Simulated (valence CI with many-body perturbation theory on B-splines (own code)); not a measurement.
**Rf53+: E2, M1 decay**

Computed by valence CI with perturbative core correlation (CI+MBPT): five valence electrons over a frozen Dirac-Fock core [Kr] 4d10, a basis of 7 s, 7 p, 7 d, 7 f, 4 g, 2 h functions for each j, with the one-electron correlation potential Σ1 (screened to all orders), the two-electron term Σ2, the three-electron term Σ3, Breit, model QED; selected single and double excitations, second order for the rest, scaled by the run's own slope (own B-spline code, finite nucleus).

No measured spectrum was set against this ion. As an estimate, large intervals hold to a few tenths of a per cent, small ones and those within an open d or f shell to about a per cent. Among the levels kept, up to 910 cm⁻¹ of a level comes from second order outside the variational space, and about a tenth of that is noise between levels of different J, which matters for small intervals. Only levels of the ground parity were solved; by the run's estimate the other parity begins above the list, which can be wrong where configurations are misplaced. The start configuration was taken from a lighter ion of the sequence.

Lines 51 to 100 of 120 in falling wavelength, among levels below 1232700 cm⁻¹, chosen from the decays that carry over 1 % of a level's rate. Wavelengths and rates use the calculated energies. Electric multipoles are in the length gauge, E1 and E2 with the static RPA response of the core. Weak lines are less certain than strong ones. Lines between different terms over intervals too small for the method are left out, as are lines whose strength nearly cancels. Where a level lies close to another of its J and parity, the split of strength between their lines is uncertain. Branching is blank where the lifetime is uncertain.

Levels are named by their leading jj configuration (3d3/2^4 stands for four electrons in 3d with j = 3/2), which in mixed levels can hold well under half, so a name can repeat and another be missing. Letters in brackets count levels of one name in rising energy.

```
λ vac (nm)                         Upper                       Lower  Type   A (s⁻¹)  Branch %
     55.55  (4f5/2^3 4f7/2^2) J=11/2 [a]  (4f5/2^4 4f7/2) J=11/2 [a]    M1  8.95e+04          
     55.19  (4f5/2^3 4f7/2^2) J=13/2 [a]      (4f5/2^4 4f7/2) J=13/2    M1  1.34e+05      62.9
     54.37   (4f5/2^3 4f7/2^2) J=5/2 [b]   (4f5/2^4 4f7/2) J=7/2 [b]    M1  3.94e+04      12.0
     53.80  (4f5/2^3 4f7/2^2) J=11/2 [b]   (4f5/2^4 4f7/2) J=9/2 [b]    M1  1.02e+04          
     53.44  (4f5/2^3 4f7/2^2) J=13/2 [a]  (4f5/2^4 4f7/2) J=11/2 [a]    M1  7.39e+04      34.8
     53.08   (4f5/2^3 4f7/2^2) J=5/2 [c]   (4f5/2^4 4f7/2) J=5/2 [b]    M1  1.62e+04      15.0
     52.87   (4f5/2^3 4f7/2^2) J=7/2 [c]   (4f5/2^4 4f7/2) J=7/2 [b]    M1  3.07e+04      16.4
     52.31     (4f5/2^4 4f7/2) J=7/2 [a]             (4f5/2^5) J=5/2    M1  2.65e+05     100.0
     52.22   (4f5/2^3 4f7/2^2) J=7/2 [a]   (4f5/2^4 4f7/2) J=9/2 [a]    M1  7.32e+03       3.2
     51.83  (4f5/2^3 4f7/2^2) J=11/2 [a]   (4f5/2^4 4f7/2) J=9/2 [a]    M1  1.51e+05          
     51.74   (4f5/2^3 4f7/2^2) J=9/2 [b]   (4f5/2^4 4f7/2) J=7/2 [b]    M1  5.28e+04      26.5
     50.91  (4f5/2^3 4f7/2^2) J=15/2 [a]      (4f5/2^4 4f7/2) J=15/2    M1  2.08e+05      88.7
     49.51  (4f5/2^3 4f7/2^2) J=11/2 [c]   (4f5/2^4 4f7/2) J=9/2 [b]    M1  5.23e+04          
     49.50   (4f5/2^3 4f7/2^2) J=9/2 [d]   (4f5/2^4 4f7/2) J=9/2 [b]    M1  3.50e+03       1.6
     49.05   (4f5/2^3 4f7/2^2) J=9/2 [c]   (4f5/2^4 4f7/2) J=7/2 [b]    M1  8.26e+04      61.3
     49.01     (4f5/2^4 4f7/2) J=5/2 [a]             (4f5/2^5) J=5/2    M1  2.28e+05     100.0
     48.29   (4f5/2^3 4f7/2^2) J=3/2 [a]       (4f5/2^4 4f7/2) J=1/2    M1  2.02e+05      57.0
     47.32   (4f5/2^3 4f7/2^2) J=1/2 [a]       (4f5/2^4 4f7/2) J=1/2    M1  5.51e+04      15.1
     47.17     (4f5/2^4 4f7/2) J=3/2 [a]             (4f5/2^5) J=5/2    M1  1.39e+05     100.0
     47.03   (4f5/2^3 4f7/2^2) J=5/2 [a]   (4f5/2^4 4f7/2) J=3/2 [a]    M1  1.48e+05      27.3
     46.88  (4f5/2^3 4f7/2^2) J=17/2 [a]      (4f5/2^4 4f7/2) J=15/2    M1  1.71e+05     100.0
     46.46  (4f5/2^3 4f7/2^2) J=15/2 [b]      (4f5/2^4 4f7/2) J=13/2    M1  1.13e+05      99.5
     45.33   (4f5/2^3 4f7/2^2) J=5/2 [a]   (4f5/2^4 4f7/2) J=5/2 [a]    M1  2.16e+05      40.0
     44.74   (4f5/2^3 4f7/2^2) J=7/2 [c]   (4f5/2^4 4f7/2) J=9/2 [a]    M1  1.41e+05      75.1
     44.73   (4f5/2^3 4f7/2^2) J=9/2 [a]   (4f5/2^4 4f7/2) J=7/2 [a]    M1  4.54e+05      91.6
     44.43   (4f5/2^3 4f7/2^2) J=3/2 [a]   (4f5/2^4 4f7/2) J=3/2 [a]    M1  1.18e+05      33.5
     44.39   (4f5/2^3 4f7/2^2) J=9/2 [c]  (4f5/2^4 4f7/2) J=11/2 [a]    M1  3.13e+04      23.2
     44.36  (4f5/2^3 4f7/2^2) J=11/2 [b]      (4f5/2^4 4f7/2) J=13/2    M1  1.21e+04          
     44.22   (4f5/2^3 4f7/2^2) J=9/2 [d]   (4f5/2^4 4f7/2) J=7/2 [b]    M1  1.97e+04       9.2
     44.13  (4f5/2^3 4f7/2^2) J=13/2 [b]      (4f5/2^4 4f7/2) J=13/2    M1  2.47e+04      20.0
     43.93   (4f5/2^3 4f7/2^2) J=9/2 [b]   (4f5/2^4 4f7/2) J=9/2 [a]    M1  6.21e+04      31.2
     43.61   (4f5/2^3 4f7/2^2) J=1/2 [a]   (4f5/2^4 4f7/2) J=3/2 [a]    M1  3.09e+05      84.9
     43.48         (4f5/2^4 4f7/2) J=1/2             (4f5/2^5) J=5/2    E2  2.44e+01       8.5
     43.40   (4f5/2^3 4f7/2^2) J=5/2 [c]   (4f5/2^4 4f7/2) J=7/2 [b]    M1  3.13e+04      29.0
     43.21  (4f5/2^3 4f7/2^2) J=11/2 [b]  (4f5/2^4 4f7/2) J=11/2 [a]    M1  5.14e+04          
     43.05  (4f5/2^3 4f7/2^2) J=13/2 [c]      (4f5/2^4 4f7/2) J=13/2    M1  3.26e+03       3.8
     43.00  (4f5/2^3 4f7/2^2) J=13/2 [b]  (4f5/2^4 4f7/2) J=11/2 [a]    M1  1.13e+04       9.1
     42.99   (4f5/2^3 4f7/2^2) J=7/2 [a]   (4f5/2^4 4f7/2) J=5/2 [a]    M1  1.43e+05      63.1
     42.91   (4f5/2^3 4f7/2^2) J=3/2 [a]   (4f5/2^4 4f7/2) J=5/2 [a]    M1  2.92e+04       8.3
     42.84   (4f5/2^3 4f7/2^2) J=5/2 [a]   (4f5/2^4 4f7/2) J=7/2 [a]    M1  1.74e+05      32.1
     42.71   (4f5/2^3 4f7/2^2) J=7/2 [b]   (4f5/2^4 4f7/2) J=5/2 [a]    M1  1.24e+05      61.9
     41.98   (4f5/2^3 4f7/2^2) J=9/2 [c]   (4f5/2^4 4f7/2) J=9/2 [a]    M1  8.94e+03       6.6
     41.97  (4f5/2^3 4f7/2^2) J=13/2 [c]  (4f5/2^4 4f7/2) J=11/2 [a]    M1  6.27e+04      73.9
     40.92  (4f5/2^3 4f7/2^2) J=11/2 [b]   (4f5/2^4 4f7/2) J=9/2 [a]    M1  1.12e+04          
     40.82      (4f5/2^3 4f7/2^2) J=19/2      (4f5/2^4 4f7/2) J=15/2    E2  5.89e+00       1.4
     40.74   (4f5/2^3 4f7/2^2) J=7/2 [a]   (4f5/2^4 4f7/2) J=7/2 [a]    M1  5.37e+04      23.6
     40.49   (4f5/2^3 4f7/2^2) J=7/2 [b]   (4f5/2^4 4f7/2) J=7/2 [a]    M1  4.13e+04      20.6
     40.40  (4f5/2^3 4f7/2^2) J=11/2 [c]  (4f5/2^4 4f7/2) J=11/2 [a]    M1  1.92e+04          
     40.39   (4f5/2^3 4f7/2^2) J=9/2 [d]  (4f5/2^4 4f7/2) J=11/2 [a]    M1  9.49e+04      44.3
     39.77   (4f5/2^3 4f7/2^2) J=5/2 [b]   (4f5/2^4 4f7/2) J=3/2 [a]    M1  7.82e+04      23.8
```

Timing: the calculation behind this needed 5.7 min (wall time) on one thread of Intel Xeon at 2.3 GHz. The host was shared with other jobs, which can slow a run.
